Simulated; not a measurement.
Values are calculated unless marked as measured or tabulated.
Problem. Neutral thorium: order these configurations by energy. Code: a radial shooting solver on a logarithmic mesh with Libxc functionals. Model: scalar-relativistic Kohn-Sham, LDA (Slater exchange, Perdew-Wang correlation), spin-polarised, spherical densities, finite nucleus; Fermi nuclear charge, rms radius of each element as measured or else 0.836 A^(1/3) + 0.57 fm. Open shells are filled with parallel spins first. [Rn] 5f1 6d1 7s2; [Rn] 5f1 6d2 7s1; [Rn] 6d1 7s2 7p1; [Rn] 6d2 7s1 7p1; [Rn] 6d2 7s2; [Rn] 6d3 7s1.

Solution. From the lowest, in eV above it: [Rn] 6d2 7s2 0.000; [Rn] 5f1 6d1 7s2 0.222; [Rn] 6d3 7s1 0.415; [Rn] 5f1 6d2 7s1 1.172; [Rn] 6d1 7s2 7p1 2.435; [Rn] 6d2 7s1 7p1 2.453.

Run times: 6 timed runs behind this took 0.37 to 5.6 s of wall time each (median 0.4 s), on one thread (processor not recorded).
